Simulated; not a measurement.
Start from `C=CS[SiH2]C` and change one atom or group to get `CCS[SiH2]C`.

PBE0-D4/def2-TZVP geometries, multiplicity 1. Each molecule was computed in one conformer, which needn't be the lowest.

```csv
property,`C=CS[SiH2]C`
size of the dipole moment (PBE/def2-TZVPP) / D,1.04
size of the dipole moment (ωB97M-V/def2-TZVPP) / D,1.01
HOMO energy (ωB97M-V/def2-TZVPP) / eV,-8.67
LUMO energy (ωB97M-V/def2-TZVPP) / eV,1.74
HOMO–LUMO gap (PBE0/def2-TZVPP) / eV,6.35
LUMO energy (PBE/def2-TZVPP) / eV,-1.17
```

(1) Give the same properties after the change, and the shifts. (An estimate is asked.)

Answers

(1) The calculation gave: 
| property | `CCS[SiH2]C` | shift |
| --- | --- | --- |
| size of the dipole moment (PBE/def2-TZVPP) / D | 0.79 | -0.25 |
| size of the dipole moment (ωB97M-V/def2-TZVPP) / D | 0.85 | -0.16 |
| HOMO energy (ωB97M-V/def2-TZVPP) / eV | -8.95 | -0.28 |
| LUMO energy (ωB97M-V/def2-TZVPP) / eV | 1.89 | 0.15 |
| HOMO–LUMO gap (PBE0/def2-TZVPP) / eV | 6.96 | 0.61 |
| LUMO energy (PBE/def2-TZVPP) / eV | -0.66 | 0.51 |

With PBE0 the HOMO falls by 0.18 eV and the LUMO rises by 0.43 eV, so the gap widens by about 0.61 eV. PBE moves the HOMO by -0.07 eV and ωB97M-V by -0.28 eV. Dipoles are sizes alone; their direction can turn.

Positive LUMOs are unbound, so they and the gaps depend on the basis.

Wall times of runs on species here (13 to 15 atoms): PBE0-D4/def2-TZVPP single point (2 runs), 2.1 to 3.6 s each on 2 to 4 threads, plus one NVIDIA H100 GPU for one of the runs; PBE0-D4/def2-TZVP vibrational analysis, 3.3 min on 4 threads. They ran on AMD EPYC 7R13 or Arm Neoverse V2. The hosts and some GPUs were shared with other jobs. The program was a development build.
